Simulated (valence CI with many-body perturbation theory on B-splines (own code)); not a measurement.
**Fm LXXVIII: E2, M1 decay**

Calculated by configuration interaction combined with many-body perturbation theory (CI+MBPT): five valence electrons over a frozen Dirac-Fock core [Ar], radial functions for each j: 7 s, 7 p, 8 d, 6 f, 4 g, 1 h, with the one-electron correlation potential Σ1, the two-electron term Σ2, the three-electron term Σ3, Breit, model QED; selected CI, second order for the rest (own B-spline code, finite nucleus).

The last digits are not significant, and no measured levels were compared; by estimate large intervals hold to a few tenths of a per cent, small ones and those within an open d or f shell to about a per cent. Only levels of the ground parity were solved; by the run's estimate the other parity begins above the list, which can be wrong where configurations are misplaced.

Lines 1 to 14 of 14 in falling wavelength, among levels below 2890500 cm⁻¹, chosen from the decays that carry over 1 % of a level's rate. Wavelengths and rates use the calculated energies. Electric multipoles are in the length gauge, E1 and E2 with the static RPA response of the core. Weak lines are less certain than strong ones. Lines between different terms over intervals too small for the method are left out, as are lines whose strength nearly cancels. The highest levels of a list are the least certain.

Levels are named by their leading jj configuration (3d3/2^4 stands for four electrons in 3d with j = 3/2), which in mixed levels can hold well under half, so a name can repeat and another be missing. Letters in brackets count levels of one name in rising energy.

| λ vac (Å) | Upper | Lower | Type | A (s⁻¹) | Branch % |
| --- | --- | --- | --- | --- | --- |
| 1237 | (3d3/2^3 3d5/2^2) J=9/2 | (3d3/2^3 3d5/2^2) J=7/2 [a] | M1 | 3.74e+03 | 5.1 |
| 1179 | (3d3/2^3 3d5/2^2) J=9/2 | (3d3/2^3 3d5/2^2) J=11/2 | M1 | 3.94e+03 | 5.4 |
| 556.0 | (3d3/2^3 3d5/2^2) J=1/2 | (3d3/2^3 3d5/2^2) J=3/2 [a] | M1 | 8.60e+04 | 29.1 |
| 386.8 | (3d3/2^3 3d5/2^2) J=5/2 [b] | (3d3/2^3 3d5/2^2) J=5/2 [a] | M1 | 8.69e+04 | 4.4 |
| 44.94 | (3d3/2^3 3d5/2^2) J=5/2 [a] | (3d3/2^4 3d5/2) J=5/2 | M1 | 3.05e+08 | 100.0 |
| 42.66 | (3d3/2^3 3d5/2^2) J=7/2 [a] | (3d3/2^4 3d5/2) J=5/2 | M1 | 1.25e+08 | 99.9 |
| 41.99 | (3d3/2^3 3d5/2^2) J=3/2 [a] | (3d3/2^4 3d5/2) J=5/2 | M1 | 2.63e+08 | 100.0 |
| 41.24 | (3d3/2^3 3d5/2^2) J=9/2 | (3d3/2^4 3d5/2) J=5/2 | E2 | 6.53e+04 | 89.5 |
| 40.26 | (3d3/2^3 3d5/2^2) J=5/2 [b] | (3d3/2^4 3d5/2) J=5/2 | M1 | 1.65e+06 | 83.1 |
| 40.26 | (3d3/2^3 3d5/2^2) J=5/2 [b] | (3d3/2^4 3d5/2) J=5/2 | E2 | 2.41e+05 | 12.2 |
| 39.54 | (3d3/2^3 3d5/2^2) J=7/2 [b] | (3d3/2^4 3d5/2) J=5/2 | M1 | 8.18e+06 | 99.8 |
| 39.04 | (3d3/2^3 3d5/2^2) J=1/2 | (3d3/2^4 3d5/2) J=5/2 | E2 | 2.09e+05 | 70.9 |
| 35.98 | (3d3/2^3 3d5/2^2) J=3/2 [b] | (3d3/2^4 3d5/2) J=5/2 | M1 | 1.13e+07 | 97.1 |
| 35.98 | (3d3/2^3 3d5/2^2) J=3/2 [b] | (3d3/2^4 3d5/2) J=5/2 | E2 | 1.42e+05 | 1.2 |

Run time: the run behind this took 75 s (wall time) on one thread of Arm Neoverse V1. The host was shared with other jobs.
